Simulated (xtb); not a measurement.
A geometry relaxed with xtb 6.7.1 with GFN2-xTB, charge 0, multiplicity 3:

```xyz
6

Si     1.5130    -0.3258    -0.5222
Si    -0.6520    -0.0011     0.0148
H      2.7203     0.1636     0.1677
H     -1.1051     1.4008     0.0014
H     -1.0559    -0.5068     1.3383
H     -1.4202    -0.7308    -0.9999
```

Task: Write the SMILES and the bond lengths and angles.

Result: `[SiH][SiH3]`
Bond lengths (Å): Si1–Si2 2.254, Si1–H3 1.474, Si2–H4 1.473, Si2–H5 1.473, Si2–H6 1.467. Angles (°): Si2–Si1–H3 128.9, Si1–Si2–H4 115.5, Si1–Si2–H5 115.3, Si1–Si2–H6 105.5, H4–Si2–H5 104.5, H4–Si2–H6 107.8, H5–Si2–H6 107.9.
